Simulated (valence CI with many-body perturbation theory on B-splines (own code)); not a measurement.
## Db56+: calculated level list

Calculated by relativistic CI+MBPT: three valence electrons over a frozen Dirac-Fock core [Kr] 4d10, radial functions for each j: 7 s, 7 p, 7 d, 7 f, 4 g, 2 h, with the one-electron correlation potential Σ1, the two-electron term Σ2, the three-electron term Σ3, Breit, model QED; selected CI, second order for the rest, scaled by the run's own slope (own B-spline code, finite nucleus).

No measured spectrum was set against this ion. As an estimate, large intervals hold to a few tenths of a per cent, small ones and those within an open d or f shell to about a per cent. The list stops below the first excitations out of the core. The start configuration was taken from a lighter ion of the sequence.

Levels 1 to 41 of 41, with energies above the lowest level, (4f5/2^3) J=9/2. "Leading %" is the weight of the configuration and term that name the level; weights of strongly mixed levels are sums over their largest components and can fall short. In the jj column 3d3/2^4 stands for four electrons in 3d with j = 3/2.

| No. | Configuration | Term | J | E (cm⁻¹) | Leading % | g | Leading jj |
| --- | --- | --- | --- | --- | --- | --- | --- |
| 1 | 4f3 | 4I° | 9/2 | 0 | 56 | 0.817 | 4f5/2^3 (98 %) |
| 2 | 4f3 | 2D° | 3/2 | 73505 | 45 | 0.808 | 4f5/2^3 (98 %) |
| 3 | 4f3 | 4G° | 5/2 | 121600 | 39 | 0.809 | 4f5/2^3 (98 %) |
| 4 | 4f3 | 4I° | 11/2 | 234730 | 85 | 0.975 | 4f5/2^2 4f7/2 (99 %) |
| 5 | 4f3 | 2G° | 9/2 | 272100 | 35 | 0.987 | 4f5/2^2 4f7/2 (98 %) |
| 6 | 4f3 | 2K° | 13/2 | 299410 | 58 | 0.993 | 4f5/2^2 4f7/2 (96 %) |
| 7 | 4f3 | 4F° | 5/2 | 300900 | 63 | 0.997 | 4f5/2^2 4f7/2 (99 %) |
| 8 | 4f3 | 4S° | 3/2 | 303730 | 35 | 1.245 | 4f5/2^2 4f7/2 (99 %) |
| 9 | 4f3 | 2G° | 7/2 | 304370 | 54 | 0.982 | 4f5/2^2 4f7/2 (99 %) |
| 10 | 4f3 | 2L° | 15/2 | 333060 | 50 | 1.008 | 4f5/2^2 4f7/2 (97 %) |
| 11 | 4f3 | 4G° | 7/2 | 338880 | 57 | 1.062 | 4f5/2^2 4f7/2 (98 %) |
| 12 | 4f3 | 4D° | 5/2 | 359200 | 38 | 1.078 | 4f5/2^2 4f7/2 (98 %) |
| 13 | 4f3 | 4D° | 1/2 | 359410 | 65 | 0.220 | 4f5/2^2 4f7/2 (100 %) |
| 14 | 4f3 | 4D° | 3/2 | 360370 | 42 | 1.035 | 4f5/2^2 4f7/2 (98 %) |
| 15 | 4f3 | 2I° | 11/2 | 362420 | 44 | 1.030 | 4f5/2^2 4f7/2 (99 %) |
| 16 | 4f3 | 2H° | 9/2 | 391090 | 39 | 1.054 | 4f5/2^2 4f7/2 (93 %) |
| 17 | 4f3 | 4I° | 13/2 | 498450 | 71 | 1.052 | 4f5/2 4f7/2^2 (97 %) |
| 18 | 4f3 | 4D° | 7/2 | 502850 | 40 | 1.201 | 4f5/2^2 4f7/2 (85 %) |
| 19 | 4f3 | 2H° | 9/2 | 537180 | 41 | 1.067 | 4f5/2 4f7/2^2 (99 %) |
| 20 | 4f3 | 4I° | 15/2 | 546740 | 48 | 1.072 | 4f5/2 4f7/2^2 (93 %) |
| 21 | 4f3 | 2H° | 11/2 | 548490 | 65 | 1.094 | 4f5/2 4f7/2^2 (97 %) |
| 22 | 4f3 | 4F° | 7/2 | 550920 | 48 | 1.069 | 4f5/2 4f7/2^2 (97 %) |
| 23 | 4f3 | 4S° | 3/2 | 561180 | 41 | 1.288 | 4f5/2 4f7/2^2 (99 %) |
| 24 | 4f3 | 2D° | 5/2 | 583530 | 67 | 1.165 | 4f5/2 4f7/2^2 (99 %) |
| 25 | 4f3 | 4G° | 9/2 | 584990 | 49 | 1.104 | 4f5/2 4f7/2^2 (97 %) |
| 26 | 4f3 | 2P° | 1/2 | 602310 | 65 | 0.424 | 4f5/2 4f7/2^2 (100 %) |
| 27 | 4f3 | 2I° | 11/2 | 603290 | 38 | 1.078 | 4f5/2 4f7/2^2 (98 %) |
| 28 | 4f3 | 2I° | 13/2 | 608300 | 84 | 1.046 | 4f5/2 4f7/2^2 (99 %) |
| 29 | 4f3 | 2L° | 17/2 | 616770 | 100 | 1.050 | 4f5/2 4f7/2^2 (100 %) |
| 30 | 4f3 | 2D° | 3/2 | 623690 | 45 | 0.997 | 4f5/2 4f7/2^2 (99 %) |
| 31 | 4f3 | 2F° | 5/2 | 636640 | 48 | 0.968 | 4f5/2 4f7/2^2 (99 %) |
| 32 | 4f3 | 4D° | 7/2 | 655820 | 38 | 1.184 | 4f5/2 4f7/2^2 (88 %) |
| 33 | 4f3 | 2G° | 9/2 | 681040 | 72 | 1.061 | 4f5/2 4f7/2^2 (94 %) |
| 34 | 4f3 | 2F° | 7/2 | 706940 | 47 | 1.042 | 4f5/2 4f7/2^2 (94 %) |
| 35 | 4f3 | 2K° | 15/2 | 780030 | 48 | 1.101 | 4f7/2^3 (96 %) |
| 36 | 4f3 | 2F° | 5/2 | 790320 | 59 | 0.982 | 4f5/2 4f7/2^2 (83 %) |
| 37 | 4f3 | 2G° | 9/2 | 814110 | 50 | 1.118 | 4f7/2^3 (97 %) |
| 38 | 4f3 | 2H° | 11/2 | 839640 | 51 | 1.121 | 4f7/2^3 (98 %) |
| 39 | 4f3 | 2D° | 3/2 | 844100 | 43 | 1.106 | 4f7/2^3 (99 %) |
| 40 | 4f3 | 2F° | 5/2 | 930550 | 53 | 1.022 | 4f7/2^3 (83 %) |
| 41 | 4f3 | 2F° | 7/2 | 966110 | 62 | 1.112 | 4f7/2^3 (94 %) |

The ionisation energy to 4f2 3H_4 of the next ion comes out as 3346.3 eV. All 41 levels together are meant to be complete up to 2424000 cm⁻¹.

Run time: the calculation behind this took 54 s of wall time on one thread of Intel Xeon at 2.3 GHz. The host was shared with other jobs, which can slow a run.
